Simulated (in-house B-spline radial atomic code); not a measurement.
## Ionising the bohrium ion Bh³⁵⁺ with different functionals

Computed with a radial B-spline atomic code at the basis-set limit: scalar-relativistic (spin-free X2C) Hamiltonian, Fermi nucleus of rms radius 5.97332 fm, spin-polarised at highest spin, spherical fractional occupations for the functionals. The ionisation energy is the difference of two self-consistent energies, [Xe] 4f14 5d4 → [Xe] 4f14 5d3, without Breit or QED terms; ε is the level of the shell that loses the electron (its least bound occupied spin orbital). There is no spin-orbit coupling in this Hamiltonian.

Hybrids are left out here: with spherical fractional occupations of an open shell their exact exchange keeps a self-interaction that integer-occupation calculations don't have.

| method | rung | ΔSCF (eV) | -ε(5d) (eV) |
| --- | --- | --- | --- |
| LDA PW92 | LDA | 1185.21 | 1165.34 |
| BP86 | GGA | 1185.27 | 1165.46 |
| BLYP | GGA | 1184.85 | 1165.01 |
| M06-L | meta-GGA | 1186.64 | 1167.42 |

Question: How do they compare with the NIST value?

Answer: NIST lists 1197 eV ± 5 (tabulated theory, ground level to ground level). Errors run from -12.15 to -10.36 eV. The correlated functionals all miss on the same side by more than they spread, so the cause is common to them (spin-orbit coupling, Breit-QED terms, multiplet and fine-structure energies, or a listed next ion that isn't the cheapest removal here) and closeness doesn't rank the functionals.

Cost: 4 timed runs behind this took 0.19 to 0.48 s of wall time each, on one thread (processor not recorded).
